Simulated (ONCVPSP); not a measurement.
**Gd (Z = 64) ONCV: all-electron and pseudo phase curves**

```
Element                 : Gd (Z = 64)
Generator               : ONCVPSP 4.0.1
Type                    : optimised norm-conserving Vanderbilt (ONCV)
Functional              : BLYP
Relativity              : scalar-relativistic
Frozen core             : [Kr]
Valence charge          : 28
Reference configuration : 4d10 4f7 5s2 5p6 5d1 6s1 (charge +1)
Partial waves           : 5s+6s: rc 1.95 bohr, ncon 4, nbas 7, qcut 6.4 1/bohr, 2 projectors; 5p: rc 1.80 bohr, ncon 5, nbas 9, qcut 3.9 1/bohr, 3 projectors, debl 1.1 Ha; 4d+5d: rc 0.90 bohr, ncon 4, nbas 9, qcut 20.5 1/bohr, 2 projectors; 4f: rc 1.05 bohr, ncon 4, nbas 8, qcut 13.6 1/bohr, 2 projectors, debl 1.1 Ha
Local potential         : polynomial inside 0.90 bohr (lpopt 5, dvloc0 -2.5 Ha)
Core correction         : Teter function, fcfact 2, rcfact 1.3
```

In the p channel the program set the typed energies aside and used -1.227, 0.250, 1.350 Ha.

The phase is arctan(r·R′/R) of the radial function R(r), unwrapped; energies in Ha, scanned from -7 to 5 Ha. A pole is an energy at which the radial function vanishes at the test radius. The pseudo phase is shifted by a multiple of π to meet the all-electron one at the reference energy, and phase errors are pseudo minus all-electron; the curves can meet again beyond the range given. Levels narrower than the energy grid can be missing from the lists of poles.

Task: For each channel, where are the poles, and over which energies does the pseudopotential scatter like the atom?

Result:

```csv
channel,radius (bohr),reference energy (Ha),"poles, all-electron","poles, pseudo",unbroken range about the reference energy with phases within 0.05 rad,phase error 1 Ha above the reference energy (rad)
s,1.98,-0.34,-1.57,-1.57,the whole range,-0.001
p,1.83,-1.23,0.01,0.01,below 4.6,+0.000
d,0.92,-0.31,-3.17,-3.17,the whole range,+0.000
f,1.06,-0.55,1.06,1.06,the whole range,-0.000
```

Note: ghosts flagged at negative energy: s at -366.0 eV; GHOST(+) flagged for p at 125.9 eV. A true bound ghost makes a file unfit for plane-wave use.

Phases in the s channel:

```tsv
E (Ha)	all-electron	pseudo
-6.96	1.387	1.387
-6.32	1.372	1.372
-5.68	1.352	1.352
-5.04	1.324	1.324
-4.40	1.282	1.282
-3.76	1.204	1.204
-3.12	1.000	1.000
-2.48	-0.344	-0.344
-1.84	-1.462	-1.462
-1.20	-1.669	-1.669
-0.56	-1.799	-1.799
0.08	-1.972	-1.972
0.72	-2.381	-2.381
1.36	-3.529	-3.534
2.00	-4.236	-4.240
2.64	-4.460	-4.463
3.28	-4.563	-4.566
3.92	-4.624	-4.629
4.56	-4.668	-4.675
```

Timing: the ONCVPSP run behind this needed 6.8 s of wall time on one thread (processor not recorded).
